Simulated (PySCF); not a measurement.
This PySCF input asks for the NMR shieldings of `C=CC[Si@](N)([SeH])[Se]C#N`, C4H8N2Se2Si; the geometry comes from GFN2-xTB.

```python
import basis_set_exchange as bse
import numpy as np
from pyscf import gto, dft
from pyscf.prop import nmr

atoms = """
C    -2.677925    0.469535   -0.535963
C    -1.696883   -0.413913   -0.437241
C    -0.649727   -0.376195    0.615631
Si    0.954669    0.430455   -0.068036
N     2.048159    0.741882    1.215791
Se    0.485809    2.418894   -1.100030
Se    1.864720   -1.112848   -1.631003
C     2.205679   -2.198444   -0.235487
N     2.418678   -2.860948    0.678425
H    -2.819457    1.241880    0.204042
H    -3.404826    0.429000   -1.328621
H    -1.587612   -1.191623   -1.182587
H    -0.983279    0.207348    1.471576
H    -0.404294   -1.382254    0.951960
H     2.484465   -0.032605    1.691761
H     2.668636    1.534982    1.174365
H    -0.913809    2.106886   -1.195570
"""
names = dict.fromkeys(["C", "Si", "N", "Se", "H"], "pcSseg-1")
basis = {el: gto.basis.parse(bse.get_basis(n, elements=[el], fmt="nwchem")) for el, n in names.items()}
mol = gto.M(atom=atoms, basis=basis, charge=0, verbose=0)
mf = dft.RKS(mol, xc="PBE0")
mf.grids.level = 2
mf.grids.alignment = dft.numint.BLKSIZE   # the property module wants whole blocks of grid points
mf.conv_tol = 1e-9
mf.kernel()

calc = nmr.RKS(mf)   # GIAO
C = mf.mo_coeff
Co = C[:, mf.mo_occ > 0]
resp = mf.gen_response(singlet=True, hermi=2)
def vind(x):   # induced exchange potential for any number of trial vectors
    d = np.einsum("pi,xij,qj->xpq", C, 2 * x.reshape(-1, C.shape[1], Co.shape[1]), Co, optimize=True)
    return np.einsum("xpq,pi,qj->xij", resp(d - d.transpose(0, 2, 1)), C, Co, optimize=True).ravel()
mo1, _ = nmr.rhf.solve_mo1(calc, with_cphf=vind)
sigma = calc.kernel(mo1)
for i, s in enumerate(sigma):   # ppm
    print("%2d %-2s %9.2f" % (i, mol.atom_pure_symbol(i), np.trace(s) / 3))
```

Problem. What does it print?

Solution. 
```
 0 C      63.24
 1 C      41.31
 2 C     150.02
 3 Si    312.71
 4 N     225.25
 5 Se   2208.88
 6 Se   1834.72
 7 C      68.71
 8 N     -71.69
 9 H      26.37
10 H      26.22
11 H      25.31
12 H      29.74
13 H      28.61
14 H      29.31
15 H      29.87
16 H      29.49
```

These numbers come from an equivalent density-fitted implementation of the same equations, which agrees with the script to about 0.01 ppm for H and up to a few tenths of a ppm for heavy atoms, so last digits may differ.

Relativistic effects, spin–orbit coupling among them, are left out; they matter for Se and for the light atoms bonded to it.

Size and cost of the density-fitted run: 248 basis functions, 68 s wall time on 1 thread of an Arm Neoverse V2, shared host; peak memory 1.2 GiB.
